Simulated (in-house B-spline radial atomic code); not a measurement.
Whole-atom quantities along the 30-electron series, configuration [Ar] 3d10 4s2. Computed with a radial B-spline atomic code at the basis-set limit: non-relativistic Hartree-Fock, average of the configuration, point nuclei.

This level leaves out relativity, spin-orbit splitting included, which matters for heavy ions.

```csv
ion,Z,E/Z² (Eh),Σ<r²> (bohr²),n(0)/Z³ (bohr⁻³),Lamb diamagnetic shielding (ppm),repulsion over attraction
Dy36+,66,-2.4993,1.6323,0.71452,6451.66,0.092331
Ho37+,67,-2.5069,1.5696,0.71499,6560.43,0.0911
Er38+,68,-2.5143,1.5105,0.71544,6669.2,0.0899
Tm39+,69,-2.5215,1.4547,0.71588,6777.97,0.08873
Yb40+,70,-2.5285,1.402,0.71631,6886.74,0.087589
Lu41+,71,?,?,?,?,?
Hf42+,72,-2.542,1.3048,0.71714,7104.27,0.08539
Ta43+,73,-2.5486,1.26,0.71754,7213.03,0.08433
W44+,74,-2.5549,1.2175,0.71793,7321.79,0.083295
Re45+,75,?,?,?,?,?
Os46+,76,-2.5672,1.1388,0.71868,7539.3,0.081298
Ir47+,77,-2.5731,1.1023,0.71905,7648.05,0.080334
Pt48+,78,?,?,?,?,?
Au49+,79,-2.5845,1.0344,0.71975,7865.56,0.078471
Hg50+,80,-2.59,1.0028,0.72009,7974.31,0.077571
Tl51+,81,-2.5954,0.97258,0.72042,8083.06,0.076691
Pb52+,82,-2.6006,0.94376,0.72074,8191.8,0.07583
Bi53+,83,-2.6058,0.91621,0.72106,8300.55,0.074988
Po54+,84,-2.6108,0.88985,0.72137,8409.29,0.074164
At55+,85,-2.6157,0.86463,0.72167,8518.04,0.073357
Rn56+,86,-2.6206,0.84046,0.72197,8626.78,0.072568
Fr57+,87,-2.6253,0.81731,0.72226,8735.52,0.071795
Ra58+,88,-2.6299,0.7951,0.72255,8844.27,0.071038
```

Task: Fill in the row of Lu41+.

Result: E/Z² (Eh): -2.5354; Σ<r²> (bohr²): 1.3521; n(0)/Z³ (bohr⁻³): 0.71673; Lamb diamagnetic shielding (ppm): 6995.51; repulsion over attraction: 0.086476.

Task: Fill in the row of Re45+.

Result: E/Z² (Eh): -2.5611; Σ<r²> (bohr²): 1.1772; n(0)/Z³ (bohr⁻³): 0.71831; Lamb diamagnetic shielding (ppm): 7430.55; repulsion over attraction: 0.082285.

Task: Fill in the row of Pt48+.

Result: E/Z² (Eh): -2.5788; Σ<r²> (bohr²): 1.0675; n(0)/Z³ (bohr⁻³): 0.7194; Lamb diamagnetic shielding (ppm): 7756.81; repulsion over attraction: 0.079392.

Task: With what power of Z does the column «Σ<r²> (bohr²)» change over this range?

Result: A fit of the logarithm of its size against log Z from Z = 66 to 88 has slope -2.50. Unscreened non-relativistic hydrogenic orbitals would give -2.

Time and hardware: 23 timed runs behind this needed 0.03 to 0.12 s of wall time each (median 0.06 s), on one thread (processor not recorded).
